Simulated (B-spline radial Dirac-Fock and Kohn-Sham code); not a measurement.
# Form factor and incoherent scattering function of Hf

System: the Hf atom, configuration [Xe] 4f14 5d1 6s2 6p1 (an excited configuration).

The computed values come from a radial B-spline solver: configuration-average Dirac-Fock orbitals. f₀ is the Fourier transform of the spherical electron density, S the Waller-Hartree incoherent function, and s = sin θ/λ. The electron scattering factor follows from the Mott-Bethe formula f_e = 0.023934 Å⁻¹·(Z − f₀)/s².

```csv
s (Å⁻¹),f₀,S,f_e (Å)
0,72.000,0.000,–
0.05,70.546,1.859,13.925
0.1,67.425,4.910,10.951
0.15,64.063,7.595,8.443
0.2,60.746,10.112,6.734
0.25,57.425,12.533,5.582
0.3,54.108,14.816,4.758
0.35,50.870,16.976,4.128
0.4,47.784,19.033,3.622
0.45,44.897,20.979,3.203
0.5,42.224,22.798,2.851
0.6,37.490,26.054,2.294
0.7,33.450,28.912,1.883
0.8,29.978,31.511,1.571
0.9,27.000,33.913,1.330
1,24.470,36.144,1.138
1.1,22.352,38.228,0.982
1.2,20.600,40.187,0.854
1.4,17.977,43.784,0.660
1.6,16.145,46.944,0.522
1.8,14.726,49.634,0.423
2,13.479,51.877,0.350
2.5,10.614,56.010,0.235
3,8.228,58.888,0.170
3.5,6.580,61.076,0.128
4,5.572,62.810,0.099
5,4.503,65.358,0.065
6,3.740,67.094,0.045
```

f₀ starts at the number of electrons, 72, and has fallen to half at s ≈ 0.64 Å⁻¹. The sum of ⟨r²⟩ over the electrons is 87.65 bohr². It fixes the forward electron scattering factor, f_e(0) = (a₀/3)Σ⟨r²⟩ = 15.461 Å.
